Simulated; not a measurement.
C₈H₁₆I₂NiO₂⁻, that is NiI2(THF)2 with one electron more. The state is a doublet with charge -1. Geometry r2SCAN-D4/def2-SVP, that of the neutral triplet; atoms count from 1.

Cartesian coordinates in Å:
```
Ni -1.3068 0.1880 -0.8036
I -2.2863 -2.0497 -1.4712
I -1.8698 2.6408 -1.0828
O 0.6305 0.0115 -1.2904
C 0.9052 0.2996 -2.6921
C 2.0705 -0.6079 -3.0521
C 1.8153 -1.8243 -2.1588
C 1.3625 -1.1722 -0.8662
H 1.1058 1.3774 -2.7766
H -0.0019 0.0538 -3.2723
H 2.0872 -0.8503 -4.1249
H 3.0309 -0.1300 -2.7942
H 0.9966 -2.4391 -2.5684
H 2.7005 -2.4634 -2.0221
H 0.6801 -1.7853 -0.2599
H 2.2130 -0.8344 -0.2474
O -0.8598 0.0280 1.1448
C -2.0291 -0.1441 1.9969
C -1.6598 0.5404 3.3029
C -0.7472 1.6716 2.8227
C 0.0629 0.9816 1.7417
H -2.2298 -1.2225 2.0721
H -2.8847 0.3492 1.5022
H -2.5470 0.8961 3.8473
H -1.1080 -0.1508 3.9623
H -1.3434 2.4843 2.3751
H -0.1162 2.0958 3.6180
H 0.4170 1.6470 0.9410
H 0.9118 0.4089 2.1560
```

In the def2 sets I takes a core potential; there is no spin–orbit coupling. Single mean-field runs in def2-TZVP are fitted with def2-universal-jkfit.

Estimate the Mulliken populations from the PBE0/def2-TZVP orbitals of the program.


```tsv
atom	charge (e)	spin (α − β)	d electrons
Ni1	0.19	0.98	8.94
I2	-0.72	0.00	–
I3	-0.72	0.00	–
O4	-0.25	0.01	–
C5	-0.06	0.00	–
C6	-0.18	0.00	–
C7	-0.17	0.00	–
C8	-0.06	0.00	–
H9	0.12	0.00	–
H10	0.12	0.00	–
H11	0.10	0.00	–
H12	0.08	0.00	–
H13	0.13	0.00	–
H14	0.08	0.00	–
H15	0.14	0.00	–
H16	0.07	0.00	–
O17	-0.25	0.01	–
C18	-0.06	0.00	–
C19	-0.18	0.00	–
C20	-0.17	0.00	–
C21	-0.06	0.00	–
H22	0.12	0.00	–
H23	0.12	0.00	–
H24	0.10	0.00	–
H25	0.08	0.00	–
H26	0.13	0.00	–
H27	0.08	0.00	–
H28	0.14	0.00	–
H29	0.07	0.00	–
```
Mulliken values depend strongly on the basis.

Where does the spin sit?

Summed by element: Ni 0.98, I -0.01, O 0.03, C 0.01, H 0.00, of 1 unpaired in all. Largest on single atoms: Ni1 0.98, O4 0.01, O17 0.01.

And the Mayer bond orders between heavy atoms (over 0.3)?

Ni1–I2 0.58 (2.53 Å); Ni1–I3 0.58 (2.53 Å); O4–C5 0.92 (1.46 Å); O4–C8 0.91 (1.45 Å); C5–C6 1.02 (1.52 Å); C6–C7 1.01 (1.53 Å); C7–C8 1.04 (1.52 Å); O17–C18 0.92 (1.46 Å); O17–C21 0.91 (1.45 Å); C18–C19 1.02 (1.52 Å); C19–C20 1.01 (1.53 Å); C20–C21 1.04 (1.52 Å).
